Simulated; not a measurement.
The multiplicity was assumed; other spin states weren't computed. The geometry has D3h symmetry (within 0.05 Å) and had no frequency check at the DFT level, so a distortion to lower symmetry isn't ruled out.

Species: B3N3 cluster started as a six-membered ring (charge 0, multiplicity 1).

These are PBE0-D3(BJ)/def2-SVP values and carry that method's errors. No frequencies were computed at this level.

Input:
```yaml
crystal:
  periodic: [false, false, false]
  atoms:
    - { symbol: B, position_ang: [1.1951, -0.000806, 0.003296] }
    - { symbol: N, position_ang: [0.733407, 1.267796, 0.002595] }
    - { symbol: B, position_ang: [-0.596695, 1.034803, -0.0009] }
    - { symbol: N, position_ang: [-1.4652, 0.001008, -0.004695] }
    - { symbol: B, position_ang: [-0.598205, -1.034097, -0.002396] }
    - { symbol: N, position_ang: [0.731593, -1.268804, 0.0022] }
basis:
  gaussian: { orbitals: def2-svp }
hamiltonian:
  xc: pbe0
  dispersion: d3bj
relax:
  max_steps: 150
```

Output:

```
Functional definition: PBE0
981 factors; integrals over basis functions are off by at most 3.3e-4 eV
mean field evaluation 1: about -6473.4684 eV, gradient 7.8e1 eV
mean field evaluation 2: about -6454.0651 eV, gradient 1.2e2 eV
mean field evaluation 4: about -6486.2789 eV, gradient 2.7e0 eV
mean field evaluation 8: about -6486.4502 eV, gradient 4.7e-2 eV
mean field evaluation 16: about -6486.4502 eV, gradient 7.2e-5 eV
mean field -6486.45018173 eV, -238.3726475047 hartree, gradient 7.2e-5 eV, S^2 0.000000; 0 other end points of the search recorded, 0 dependent functions left out
reference -6486.45020611 eV, -238.3726484006 hartree; 18, 18 occupied and 66, 66 virtual orbitals, 981 factors
relax step   1: F+E_penalty+E_count = -6486.57784377 eV  Δ(F+E_penalty+E_count) = +0.000e0 eV  max|allowed force component| = 2.523e0 eV/Å  Δτ_max = 0.0000 Å  (26 SCF iters, accepted)
these checks for a lower state are left out or cut short: starts, cluster_reference, orbital_swaps, neighbouring_geometries, increment
981 factors; integrals over basis functions are off by at most 3.1e-4 eV
mean field -6486.70841478 eV, -238.3821373942 hartree, gradient 1.9e-5 eV, S^2 0.000000; 0 other end points of the search recorded, 0 dependent functions left out
reference -6486.70843882 eV, -238.3821382779 hartree; 18, 18 occupied and 66, 66 virtual orbitals, 981 factors
relax step   2: F+E_penalty+E_count = -6486.83560148 eV  Δ(F+E_penalty+E_count) = -2.578e-1 eV  max|allowed force component| = 1.827e0 eV/Å  Δτ_max = 0.0314 Å  (30 SCF iters, accepted)
these checks for a lower state are left out or cut short: starts, cluster_reference, orbital_swaps, neighbouring_geometries, increment
981 factors; integrals over basis functions are off by at most 2.9e-4 eV
mean field -6486.97388167 eV, -238.3918931227 hartree, gradient 1.9e-5 eV, S^2 0.000000; 0 other end points of the search recorded, 0 dependent functions left out
reference -6486.97390463 eV, -238.3918939665 hartree; 18, 18 occupied and 66, 66 virtual orbitals, 981 factors
relax step   3: F+E_penalty+E_count = -6487.09872887 eV  Δ(F+E_penalty+E_count) = -2.631e-1 eV  max|allowed force component| = 4.421e-1 eV/Å  Δτ_max = 0.0855 Å  (28 SCF iters, accepted)
these checks for a lower state are left out or cut short: starts, cluster_reference, orbital_swaps, neighbouring_geometries, increment
981 factors; integrals over basis functions are off by at most 2.9e-4 eV
mean field evaluation 32: about -6486.8162 eV, gradient 2.1e-2 eV
mean field -6486.98704352 eV, -238.3923768118 hartree, gradient 1.2e-5 eV, S^2 0.000000; 0 other end points of the search recorded, 0 dependent functions left out
reference -6486.98706664 eV, -238.3923776614 hartree; 18, 18 occupied and 66, 66 virtual orbitals, 981 factors
relax step   4: F+E_penalty+E_count = -6487.11305913 eV  Δ(F+E_penalty+E_count) = -1.433e-2 eV  max|allowed force component| = 3.810e-2 eV/Å  Δτ_max = 0.0150 Å  (30 SCF iters, accepted)
these checks for a lower state are left out or cut short: starts, cluster_reference, orbital_swaps, neighbouring_geometries, increment
981 factors; integrals over basis functions are off by at most 2.9e-4 eV
mean field -6486.98721590 eV, -238.3923831466 hartree, gradient 2.1e-5 eV, S^2 0.000000; 0 other end points of the search recorded, 0 dependent functions left out
reference -6486.98723901 eV, -238.3923839957 hartree; 18, 18 occupied and 66, 66 virtual orbitals, 981 factors
relax step   5: F+E_penalty+E_count = -6487.11315122 eV  Δ(F+E_penalty+E_count) = -9.209e-5 eV  max|allowed force component| = 3.611e-3 eV/Å  Δτ_max = 0.0014 Å  (23 SCF iters, accepted)
981 factors; integrals over basis functions are off by at most 2.9e-4 eV
mean field -6486.98721590 eV, -238.3923831466 hartree, gradient 2.1e-5 eV, S^2 0.000000; 1 other end points of the search recorded, 0 dependent functions left out
reference -6486.98723901 eV, -238.3923839957 hartree; 18, 18 occupied and 66, 66 virtual orbitals, 981 factors
Total energy: -6487.11317432 eV, -238.3970120332 hartree
Atom 0 at     1.091314    -0.000777     0.003366 Å, force     0.003060    -0.000031     0.000035 eV/Å
Atom 1 at     0.759592     1.313526     0.002799 Å, force     0.001629     0.003372     0.000008 eV/Å
Atom 2 at    -0.545000     0.945472    -0.001331 Å, force    -0.001357     0.002482    -0.000027 eV/Å
Atom 3 at    -1.517354     0.001041    -0.004644 Å, force    -0.003611     0.000010    -0.000004 eV/Å
Atom 4 at    -0.546316    -0.944745    -0.001986 Å, force    -0.001327    -0.002495     0.000012 eV/Å
Atom 5 at     0.757763    -1.314618     0.001896 Å, force     0.001606    -0.003339    -0.000024 eV/Å
Dipole moment:    -0.000005     0.000001    -0.000001 e Å
```

Cost: around 16 core-seconds (rough).
